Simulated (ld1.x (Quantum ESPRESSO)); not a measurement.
# Pseudopotential generation for N (Z = 7): PAW, Wu–Cohen, fully relativistic.

ld1.x (Quantum ESPRESSO) 7.5 input, shortened:

```
&input
   title='N', zed=7., rel=2, dft='WC', iswitch=3,
   config='[He] 2s2 2p0', rel_dist='average'
 /
 &inputp
   pseudotype=3, lpaw=.true., tm=.true., lloc=-2, rcloc=0.90,
   nlcc=.true., new_core_ps=.true., rcore=0.45,
   which_augfun='PSQ', rmatch_augfun_nc=.true.
 /
4
2S  1  0   2.00   0.00  0.55  0.65  0.0
2S  1  0   0.00  -3.85  0.55  0.65  0.0
2P  2  1   0.00   0.00  1.85  2.05  0.0
2P  2  1   0.00   0.40  1.85  2.05  0.0
 &test
   configts(1)='2s2 2p0'
 /
```

Open shells are filled in proportion to 2j + 1 (rel_dist='average').

All-electron outer shells of the reference configuration (Wu–Cohen, scalar-relativistic, ld1.x):

```json
{"shell": "2s", "level (eV)": "-67.97", "outermost node (bohr)": "0.31", "outermost maximum (bohr)": "0.92"}
{"shell": "2p", "level (eV)": "-56.92", "outermost node (bohr)": "–", "outermost maximum (bohr)": "0.81"}
```

Does the generator finish with these settings?

No. ld1.x (Quantum ESPRESSO) 7.5 stopped with "new_paw_hamiltonian: negative rho": the spherical valence density built from the smooth waves and the augmentation charge turned negative at some radius.

The run behind this lasted 0.6 s of wall time on one thread (processor not recorded).
